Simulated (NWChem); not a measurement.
```
        SMILES  formula  geometry optimised at
-  -----------  -------  ---------------------
A    [BeH][Cl]    BeHCl          PBE0/def2-SVP
B   [SeH][TeH]   H2TeSe          PBE0/def2-SVP
C   F[Te][SeH]   HTeSeF          PBE0/def2-SVP
D  Br[Te][SeH]  HTeSeBr          PBE0/def2-SVP
```

Q: Rank by static isotropic polarisability, lowest first, as NWChem gives it at PBE0/def2-SVPD; def2 core potentials past Kr. Flexible species stand in one conformer each, which need not be the lowest.

A: A (30.5 bohr³), C (70.5 bohr³), B (72.6 bohr³), D (96.3 bohr³)
